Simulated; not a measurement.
Two isomers of C6H12O: A = `C=COCCCC`, B = `CC1(O)CCCC1`.

Gas-phase electronic energies from the program, PBE0-D4/def2-TZVP geometries. CCSD(T)/CBS is the MP2 limit (def2-TZVPP, def2-QZVPP) plus CCSD(T) − MP2 in def2-TZVPP, frozen cores. Functionals use def2-TZVPP. B3LYP here is the variant with VWN-RPA as its local correlation; programs differ in this. One conformer a species, not always the lowest.

A:

Z-matrix (Å, degrees):
```
C
C 1 1.510
O 1 1.415 2 108.6
H 1 1.097 2 110.7 3 -120.0
H 1 1.097 2 111.5 3 120.4
C 2 1.524 1 114.5 3 -60.2
H 2 1.096 1 107.4 3 177.5
H 2 1.094 1 108.5 3 62.6
C 3 1.343 1 116.9 2 179.0
C 6 1.520 2 114.0 1 -61.7
H 6 1.095 2 108.3 1 176.3
H 6 1.094 2 109.0 1 61.2
C 9 1.330 3 128.2 1 0.3
H 9 1.085 3 110.2 1 -179.6
H 10 1.093 6 111.8 2 64.4
H 10 1.092 6 111.0 2 -175.9
H 10 1.094 6 111.3 2 -56.1
H 13 1.081 9 118.6 3 -179.9
H 13 1.081 9 123.6 3 0.2
```

B:

Z-matrix (Å, degrees):
```
C
C 1 1.515
H 1 1.092 2 110.3
H 1 1.092 2 111.2 3 120.6
H 1 1.095 2 110.8 3 -119.6
C 2 1.528 1 114.3 3 -178.2
O 2 1.428 1 110.2 3 57.5
C 2 1.524 1 114.3 3 -61.1
C 6 1.528 2 104.2 1 165.3
H 6 1.095 2 108.9 1 46.9
H 6 1.095 2 112.1 1 -71.5
H 7 0.961 2 108.0 1 63.2
C 8 1.535 2 105.3 1 -161.3
H 8 1.091 2 110.8 1 75.7
H 8 1.093 2 108.6 1 -42.5
H 9 1.092 6 112.1 2 -152.3
H 9 1.091 6 109.9 2 88.8
H 13 1.092 8 111.2 2 141.0
H 13 1.091 8 110.8 2 -100.4
```

Q: Which isomer does CCSD(T)/CBS put lower? Give the gap. (Estimate.)

A: The calculation gave: B, by 25.7 kcal/mol.

Q: Give E(B) − E(A) in kcal/mol with CCSD/def2-TZVPP, r2SCAN-D4, B2PLYP, B3LYP, MP2/def2-TZVPP, PBE0-D4, PBE-D4. (Best estimate.)

A: the program gave: CCSD/def2-TZVPP -25.5, r2SCAN-D4 -23.4, B2PLYP -21.1, B3LYP -17.4, MP2/def2-TZVPP -28.5, PBE0-D4 -26.4, PBE-D4 -22.7. None reverses the order clearly.

Largest T1 diagnostic: 0.011.

The D4 term adds −2.4 kcal/mol with B3LYP and −1.2 kcal/mol with PBE0; it sums over pairs of atoms, weighted by their polarisabilities, and B3LYP, whose exchange is more repulsive, gets the larger term. From PBE to PBE0 (25 % exact exchange), in def2-TZVPP and without D4, E(B) − E(A) moves by −3.9 kcal/mol.

Wall-clock times of runs on species here (19 atoms): r2SCAN-D4/def2-TZVPP single point (2 runs), 10 to 13 s each; PBE-D4/def2-TZVPP single point (2 runs), 11 to 13 s each; PBE0-D4/def2-TZVPP single point (2 runs), 11 to 14 s each; MP2/def2-QZVPP single point (2 runs), 11 to 17 s each; PBE0-D4/def2-TZVP relaxation (2 runs), 31 to 37 s each; CCSD(T)/def2-TZVPP single point (2 runs), 31 to 41 s each. They ran on one NVIDIA H100 GPU, with 2 threads of AMD EPYC 7R13. The hosts and some GPUs were shared with other jobs. The program was a development build.
